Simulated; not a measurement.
`C#[C][GeH2][CH3]` + NH₃ → `C#[C][GeH2][NH2]` + CH₄  (ligand exchange at a Ge–C bond)

Program: an electronic-structure code. Geometries: PBE0-D4/def2-TZVP. ΔE: electronic, gas phase. CCSD(T)/CBS adds triple-zeta CCSD(T) − MP2 to the extrapolated MP2 energy (def2 sets, frozen cores). This one scheme is used for every species. DFT in def2-TZVPP. B3LYP here is the variant with VWN-RPA as its local correlation; programs differ in this. HSE06 is defined as in plane-wave codes. For Ge outer-core shells are correlated without core-valence functions, which leaves a few kJ/mol of doubt a bond. Scalar relativity is left out up to krypton. Each species was taken in one conformer, which may not be the lowest.

```
             level  ΔE (kcal/mol)  difference from CCSD(T)/CBS
       LDA (SPW92)           -3.6                          0.2
           ωB97M-V           -4.3                         -0.5
          PBE-QIDH           -4.2                         -0.4
               PBE           -3.9                         -0.1
             B3LYP           -5.0                         -1.2
             HSE06           -3.9                         -0.1
             BHLYP           -5.3                         -1.5
           LC-ωPBE           -4.2                         -0.4
    MP2/def2-TZVPP           -4.3                         -0.5
SCS-MP2/def2-TZVPP           -4.9                         -1.1
       CCSD(T)/CBS           -3.8                            0
```

Largest T1 diagnostic among the species: 0.012.

At CCSD(T), def2-SVP lies −2.5 kcal/mol from the extrapolated value and def2-TZVPP −0.4 kcal/mol. Leaving LDA and LC-ωPBE aside and taking each functional with its dispersion term where it has one, the values, not all of them listed here, spread over 1.4 kcal/mol, from BHLYP-D4 to PBE0-D4. In def2-TZVPP, CCSD(T) changes the Hartree–Fock value by +2.1 kcal/mol (the triples alone add +0.0 kcal/mol) and MP2 changes it by +2.1 kcal/mol.

CCSD(T)/CBS has its own doubt, a few kJ/mol and more with outer-core shells, so smaller differences from it don't rank the levels.

Wall-clock times of runs on species here (4 to 10 atoms): PBE0-D4/def2-TZVPP single point (4 runs), 0.25 to 3 s each; LC-wPBE/def2-TZVPP single point (3 runs), 0.75 to 2.7 s each; CCSD(T)/def2-SVP single point (4 runs), 0.2 to 6 s each; wB97M-V/def2-TZVPP single point (4 runs), 0.9 to 12 s each; PBE0-D4/def2-TZVP relaxation (4 runs), 0.85 to 27 s each; PBE0-D4/def2-TZVP vibrational analysis (4 runs), 1.7 s to 2.3 min each. They ran on 2 to 4 threads of various AMD EPYC and Arm Neoverse processors (where recorded). Some hosts were shared, and the program was a development build.
